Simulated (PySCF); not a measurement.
Choosing a molecule for a target property.

Each SMILES stands for a single optimised conformer of the isolated species, non-relativistic unless stated. Electronic properties by PySCF.

Dipoles, sizes and rotational constants follow the conformer. The torsions of the flexible species, by atom-mapped SMILES:
- `[CH3:1][S:2][c:3]1[cH:4][cH:5][cH:6][c:7]([CH3:8])[p:9]1`: C1–S2–C3–C4 180°
- `[CH3:1][CH2:2][C@@H:3]([CH3:4])[C:5]([CH3:6])([CH3:7])[C:8](=[O:9])[F:10]`: C1–C2–C3–C4 76°, C2–C3–C5–C6 172°, C3–C5–C8–O9 -129°
- `[CH3:1][C:2]([CH3:3])=[P:4][c:5]1[cH:6][cH:7][cH:8][s:9]1`: C2–P4–C5–C6 -176°
- `[CH3:1][C:2](=[O:3])[c:4]1[cH:5][n:6][n:7][cH:8][c:9]1[CH3:10]`: C1–C2–C4–C5 27°
- `[cH:1]1[cH:2][c:3]([PH:4][CH:5]2[CH2:6][CH2:7]2)[cH:8][s:9]1`: C2–C3–P4–C5 -144°, C3–P4–C5–C6 -171°

Question: Wanted: HOMO–LUMO gap between 4.5 eV and 4.7 eV (PBE0/pcSseg-1) and dipole moment below 3 D (PBE0/pcSseg-1), at GFN2-xTB geometries. Which candidate meets both?
A. `[C@H](CC)(C)C(C(F)=O)(C)C`
B. `CSc1cccc(C)p1`
C. `CC(C)=Pc1cccs1`
D. `CC(=O)c1cnncc1C`

Answer: C. Computed values:
| species | HOMO–LUMO gap | dipole moment |
| --- | --- | --- |
| CC(=O)c1cnncc1C | 4.42 eV | 2.57 D |
| CC(C)=Pc1cccs1 | 4.59 eV | 1.25 D |
| CSc1cccc(C)p1 | 4.77 eV | 0.93 D |
| [C@H](CC)(C)C(C(F)=O)(C)C | 8.37 eV | 3.16 D |

Question: Wanted: smallest rotational constant below 0.6 GHz (GFN2-xTB) and HOMO energy above -6.6 eV (PBE0/pcSseg-1), at GFN2-xTB geometries. Which candidate meets both?
A. `CC[C@@H](C)C(C)(C)C(=O)F`
B. `CC(=O)c1cnncc1C`
C. `c1cc(PC2CC2)cs1`
D. `CSc1cccc(C)p1`

Answer: C. Computed values:
```csv
species,smallest rotational constant,HOMO energy
c1cc(PC2CC2)cs1,0.552 GHz,-6.47 eV
CSc1cccc(C)p1,0.628 GHz,-6.14 eV
CC(=O)c1cnncc1C,0.813 GHz,-6.80 eV
CC[C@@H](C)C(C)(C)C(=O)F,0.875 GHz,-8.58 eV
```

Cost: 5 timed runs behind this (PBE0/pcSseg-1 NMR shielding; inputs of 18 to 25 atoms) took 47 s to 2.7 min of wall time each (median 1.9 min), on one thread of Arm Neoverse V2 or Intel Xeon Platinum 8488C (where recorded). Some hosts were shared, so the times are rough.
